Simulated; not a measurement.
An input meant for MgBr₂ (charge 0, singlet).

```yaml
crystal:
  periodic: [false, false, false]
  atoms:
    - {symbol: Mg, position_ang: [-0.012796, -0.007384, -0.000158]}
    - {symbol: Br, position_ang: [-0.010136, -0.016543, 2.322260]}
    - {symbol: Br, position_ang: [0.022932, 0.023927, -2.322101]}
basis:
  gaussian: {orbitals: def2-SVPD}
magnetization: {spin_polarized: true, initial_magnetization: 6}
hamiltonian: {xc: {name: SVWN5}}
output: {forces: true}
```

```sh
$ dft run in.yaml --threads 4 --pin off --events-out ev --progress --plain --max-ram 3916MiB
```

Output, abridged:

```
Functional definition: SVWN5
1086 factors; their error is unknown
mean field evaluation 1: about -145283.6674 eV, gradient 1.6e1 eV
mean field evaluation 2: about -145283.5689 eV, gradient 1.8e1 eV
mean field evaluation 4: about -145265.2036 eV, gradient 3.4e1 eV
mean field evaluation 8: about -145284.7318 eV, gradient 3.1e-5 eV
mean field evaluation 16: about -145284.7318 eV, gradient 1.7e-6 eV
mean field evaluation 32: about -145284.7318 eV, gradient 1.1e-4 eV
mean field evaluation 64: about -145284.7317 eV, gradient 4.3e-2 eV
mean field evaluation 96: about -145284.7302 eV, gradient 1.5e-1 eV
mean field evaluation 128: about -145283.2590 eV, gradient 5.6e0 eV
mean field evaluation 160: about -145284.5791 eV, gradient 1.7e0 eV
mean field evaluation 192: about -145283.8531 eV, gradient 1.0e-1 eV
mean field evaluation 224: about -145284.5474 eV, gradient 8.8e-1 eV
mean field -145284.73180837 eV, -5339.1154164296 hartree, gradient 3.1e-10 eV, S^2 12.001417; 17 other end points of the search recorded, 0 dependent functions left out
reference -145284.73184692 eV, -5339.1154178462 hartree; 44, 38 occupied and 59, 65 virtual orbitals, 1086 factors
Total energy: -145284.73184692 eV, -5339.1154178462 hartree
Atom 0 at    -0.012796    -0.007384    -0.000158 Å, force    -0.053008    -0.030589    -0.000545 eV/Å
Atom 1 at    -0.010136    -0.016543     2.322260 Å, force     0.000225    -0.016866     3.691062 eV/Å
Atom 2 at     0.022932     0.023927    -2.322101 Å, force     0.052783     0.047456    -3.690517 eV/Å
Dipole moment:     0.012859     0.007420     0.000158 e Å
```

In this input the spin is set far too high (6 unpaired electrons typed, 0 in the singlet as meant). Self-consistency was reached. The result belongs to that input, not to the species as meant.

The run behind this (3 atoms in its input) needed 22 s on 4 threads of Arm Neoverse V2. The host was shared with other jobs. The program was a development build.
